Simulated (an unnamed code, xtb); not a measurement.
One start relaxed at several levels (xtb for GFN2-xTB, else the unnamed code in def2-TZVP; the unnamed code runs restricted): C2H8OSi2 (intended: SMILES OC1[SiH2]C[SiH2]1), H13 moved onto C4.

```xyz
13

O     -1.5622     0.2672     1.3819
C     -1.0416    -0.3019     0.2153
Si    -0.1238     0.9776    -0.7869
C      1.4095    -0.0258    -0.4271
Si     0.4929    -1.3099     0.5713
H     -2.0808    -0.4513     1.8283
H     -1.8059    -0.8447    -0.3827
H     -0.4915     0.9359    -2.2097
H     -0.0948     2.2926    -0.1295
H      1.8512    -0.4546    -1.3499
H      2.1384     0.5376     0.1908
H      0.8662    -1.2807     1.9933
H      0.4423    -0.3421    -0.8950
```
Charge 0, spin multiplicity 1.

Bonds are judged by distance (1.2 times the sum of covalent radii, 1.32 for bridging hydrogen, 1.5 where pieces are held stiffly; atoms across a flat four-ring of two O, N, S or halogen bridges, and doubly bridged s-block atoms, are not joined).

| level | first stationary point | lowering from it (kcal/mol) | final structure | point group | C–O bonds (Å) | C–Si bonds (Å) | C–H bonds (Å) | lowest mode (cm⁻¹) | rough cost (core-s, shared machine) |
|---|---|---|---|---|---|---|---|---|---|
| GFN2-xTB | minimum | 0.0 | C[SiH][C@@H](O)[SiH2] | C1 | 1.428 | 1.872 to 1.940 | 1.086 to 1.097 | 60 | - |
| PBE | minimum | 0.0 | C[SiH2]/[SiH]=C/O | C1 | 1.362 | 1.769 to 1.889 | 1.096 to 1.100 | 39 | 700 |
| B3LYP (VWN5) | minimum | 0.0 | C[SiH2][C@H](O)[SiH] | C1 | 1.439 | 1.877 to 1.939 | 1.092 to 1.102 | 60 | 1000 |

GFN2-xTB: Another start of this set ends 72.5 kcal/mol lower at this level (C[SiH2][C@@H]1O[SiH2]1; C1).
